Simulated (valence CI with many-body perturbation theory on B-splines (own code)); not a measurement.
**E1 transitions of Cn81+**

Computed by relativistic CI+MBPT: three valence electrons over a frozen Dirac-Fock core [Ar] 3d10, a basis of 11 s, 11 p, 9 d, 7 f, 5 g, 2 h, 1 i functions for each j, with the one-electron correlation potential Σ1, the two-electron term Σ2, the three-electron term Σ3, Breit, model QED; selected CI, second order for the rest (own B-spline code, finite nucleus).

The last digits are not significant, and no measured levels were compared; by estimate large intervals hold to a few tenths of a per cent, small ones and those within an open d or f shell to about a per cent. The start configuration was taken from a lighter ion of the sequence.

Lines 201 to 250 of 269 in falling wavelength, among levels below 2837.0 eV, chosen from the strongest by gf and those to the six lowest levels. Wavelengths and rates use the calculated energies. Electric multipoles are in the length gauge, E1 and E2 with the static RPA response of the core. Weak lines are less certain than strong ones. Lines between different terms over intervals too small for the method are left out, as are lines whose strength nearly cancels. The highest levels of a list are the least certain.

Levels are named by their leading jj configuration (3d3/2^4 stands for four electrons in 3d with j = 3/2), which in mixed levels can hold well under half, so a name can repeat and another be missing. Letters in brackets count levels of one name in rising energy.

| λ vac (nm) | Upper | Lower | A (s⁻¹) | log gf | Branch % |
| --- | --- | --- | --- | --- | --- |
| 0.9762 | (4s 4p1/2 4d3/2) J=1/2 | (4s 4p1/2^2) J=1/2 | 4.10e+13 | 0.07 | 99.7 |
| 0.9760 | (4s 4d3/2^2) J=3/2 | (4s 4p1/2 4d3/2) J=5/2 | 2.51e+12 | -0.84 | 3.8 |
| 0.9758 | (4p1/2 4p3/2 4d3/2) J=1/2 [b] | (4p1/2^2 4p3/2) J=3/2 | 3.50e+13 | 0.00 | 66.0 |
| 0.9750 | (4s 4d3/2^2) J=1/2 | (4s 4p1/2 4d3/2) J=1/2 | 2.79e+13 | -0.10 | 38.8 |
| 0.9738 | (4s 4p3/2 4d3/2) J=3/2 [a] | (4s 4p1/2 4p3/2) J=3/2 [a] | 2.69e+13 | 0.18 | 79.4 |
| 0.9737 | (4s^2 4d3/2) J=3/2 | (4s^2 4p1/2) J=1/2 | 4.49e+13 | 0.41 | 99.9 |
| 0.9735 | (4s 4p3/2 4d3/2) J=5/2 [b] | (4s 4p1/2 4p3/2) J=3/2 [b] | 2.43e+13 | 0.32 | 32.7 |
| 0.9734 | (4s 4p3/2 4d3/2) J=1/2 [b] | (4s 4p1/2 4p3/2) J=1/2 | 3.42e+13 | -0.01 | 45.1 |
| 0.9733 | (4s 4p3/2 4d3/2) J=1/2 [a] | (4s 4p1/2 4p3/2) J=3/2 [a] | 2.81e+13 | -0.10 | 93.9 |
| 0.9726 | (4s 4p3/2 4d3/2) J=5/2 [a] | (4s 4p1/2 4p3/2) J=3/2 [a] | 1.40e+13 | 0.08 | 35.2 |
| 0.9723 | (4s 4p1/2 4d3/2) J=3/2 [b] | (4s 4p1/2^2) J=1/2 | 5.11e+13 | 0.46 | 99.8 |
| 0.9710 | (4s 4p3/2 4d3/2) J=1/2 [b] | (4s 4p1/2 4p3/2) J=3/2 [b] | 2.52e+12 | -1.15 | 3.3 |
| 0.9665 | (4s 4d3/2^2) J=5/2 | (4s 4p1/2 4d3/2) J=5/2 | 3.23e+13 | 0.43 | 42.4 |
| 0.9638 | (4s 4d3/2^2) J=3/2 | (4s 4p1/2 4d3/2) J=3/2 [a] | 3.21e+13 | 0.25 | 48.4 |
| 0.9634 | (4s 4p3/2 4d3/2) J=3/2 [b] | (4s 4p1/2 4p3/2) J=5/2 | 1.20e+11 | -2.18 | 0.2 |
| 0.9588 | (4s 4p3/2 4d3/2) J=5/2 [b] | (4s 4p1/2 4p3/2) J=5/2 | 1.49e+12 | -0.91 | 2.0 |
| 0.9546 | (4s 4d3/2^2) J=5/2 | (4s 4p1/2 4d3/2) J=3/2 [a] | 1.38e+12 | -0.95 | 1.8 |
| 0.9514 | (4s 4p3/2 4d3/2) J=3/2 [b] | (4s 4p1/2 4p3/2) J=3/2 [a] | 4.03e+11 | -1.66 | 0.6 |
| 0.9469 | (4s 4p3/2 4d3/2) J=5/2 [b] | (4s 4p1/2 4p3/2) J=3/2 [a] | 1.43e+10 | -2.94 | 0.0 |
| 0.9445 | (4s 4p3/2 4d3/2) J=1/2 [b] | (4s 4p1/2 4p3/2) J=3/2 [a] | 2.45e+09 | -4.18 | 0.0 |
| 0.8788 | (4s 4p3/2 4d5/2) J=5/2 [a] | (4s 4p1/2 4p3/2) J=3/2 [b] | 9.58e+10 | -2.18 | 1.3 |
| 0.8718 | (4s 4p3/2 4d5/2) J=3/2 [a] | (4s 4p1/2 4p3/2) J=3/2 [b] | 1.71e+11 | -2.11 | 2.7 |
| 0.8668 | (4s 4p3/2 4d5/2) J=5/2 [a] | (4s 4p1/2 4p3/2) J=5/2 | 2.20e+11 | -1.83 | 2.9 |
| 0.8617 | (4s 4p3/2 4d5/2) J=7/2 [a] | (4s 4p1/2 4p3/2) J=5/2 | 4.50e+11 | -1.40 | 8.0 |
| 0.8602 | (4s 4p3/2 4d5/2) J=1/2 | (4s 4p1/2 4p3/2) J=3/2 [b] | 3.92e+11 | -2.06 | 10.8 |
| 0.8600 | (4s 4p3/2 4d5/2) J=3/2 [a] | (4s 4p1/2 4p3/2) J=5/2 | 5.24e+09 | -3.63 | 0.1 |
| 0.8587 | (4s 4p1/2 4d5/2) J=3/2 | (4s 4p1/2^2) J=1/2 | 8.80e+11 | -1.41 | 25.7 |
| 0.8571 | (4s 4p3/2 4d5/2) J=5/2 [a] | (4s 4p1/2 4p3/2) J=3/2 [a] | 6.46e+08 | -4.37 | 0.0 |
| 0.8563 | (4s 4p3/2 4d5/2) J=3/2 [b] | (4s 4p1/2 4p3/2) J=3/2 [b] | 4.38e+08 | -4.72 | 0.0 |
| 0.8537 | (4s 4p3/2 4d5/2) J=7/2 [b] | (4s 4p1/2 4p3/2) J=5/2 | 1.04e+11 | -2.04 | 0.3 |
| 0.8532 | (4s 4p3/2 4d5/2) J=5/2 [b] | (4s 4p1/2 4p3/2) J=3/2 [b] | 1.85e+11 | -1.92 | 0.5 |
| 0.8504 | (4s 4p3/2 4d5/2) J=3/2 [a] | (4s 4p1/2 4p3/2) J=3/2 [a] | 1.23e+11 | -2.27 | 2.0 |
| 0.8449 | (4s 4p3/2 4d5/2) J=3/2 [b] | (4s 4p1/2 4p3/2) J=5/2 | 1.34e+11 | -2.24 | 0.4 |
| 0.8419 | (4s 4p3/2 4d5/2) J=5/2 [b] | (4s 4p1/2 4p3/2) J=5/2 | 1.01e+11 | -2.19 | 0.3 |
| 0.8394 | (4s 4p3/2 4d5/2) J=1/2 | (4s 4p1/2 4p3/2) J=3/2 [a] | 4.09e+09 | -4.06 | 0.1 |
| 0.8357 | (4s 4p3/2 4d5/2) J=3/2 [b] | (4s 4p1/2 4p3/2) J=3/2 [a] | 1.58e+10 | -3.18 | 0.0 |
| 0.8327 | (4s 4p3/2 4d5/2) J=5/2 [b] | (4s 4p1/2 4p3/2) J=3/2 [a] | 7.56e+10 | -2.33 | 0.2 |
| 0.7460 | (4p1/2 4p3/2 4d3/2) J=5/2 [a] | (4s^2 4p3/2) J=3/2 | 7.61e+08 | -4.42 | 0.0 |
| 0.7440 | (4p1/2 4p3/2 4d3/2) J=3/2 [a] | (4s^2 4p3/2) J=3/2 | 7.81e+08 | -4.59 | 0.0 |
| 0.7437 | (4p1/2 4p3/2 4d3/2) J=1/2 [a] | (4s^2 4p3/2) J=3/2 | 4.66e+07 | -6.11 | 0.0 |
| 0.7372 | (4p1/2^2 4d3/2) J=3/2 | (4s^2 4p1/2) J=1/2 | 1.65e+10 | -3.27 | 3.9 |
| 0.7306 | (4p1/2 4p3/2 4d3/2) J=3/2 [b] | (4s^2 4p3/2) J=3/2 | 1.96e+10 | -3.20 | 0.0 |
| 0.7299 | (4p1/2 4p3/2 4d3/2) J=5/2 [b] | (4s^2 4p3/2) J=3/2 | 2.66e+10 | -2.89 | 0.0 |
| 0.7292 | (4p1/2 4p3/2 4d3/2) J=1/2 [b] | (4s^2 4p3/2) J=3/2 | 2.13e+10 | -3.47 | 0.0 |
| 0.7032 | (4s 4d3/2^2) J=3/2 | (4s^2 4p3/2) J=3/2 | 3.80e+08 | -4.95 | 0.0 |
| 0.6983 | (4s 4d3/2^2) J=5/2 | (4s^2 4p3/2) J=3/2 | 1.61e+10 | -3.15 | 0.0 |
| 0.6935 | (4s 4d3/2^2) J=1/2 | (4s^2 4p3/2) J=3/2 | 4.59e+09 | -4.18 | 0.0 |
| 0.6703 | (4p1/2 4p3/2 4d5/2) J=3/2 | (4s^2 4p3/2) J=3/2 | 1.20e+04 | -9.49 | 0.0 |
| 0.6694 | (4p1/2 4p3/2 4d5/2) J=5/2 [a] | (4s^2 4p3/2) J=3/2 | 7.07e+07 | -5.55 | 0.0 |
| 0.6640 | (4p1/2 4p3/2 4d5/2) J=5/2 [b] | (4s^2 4p3/2) J=3/2 | 4.67e+06 | -6.73 | 0.0 |

The calculation behind this took 3.1 min of wall time on one thread of Intel Xeon Platinum 8488C (Sapphire Rapids). The host was shared with other jobs.
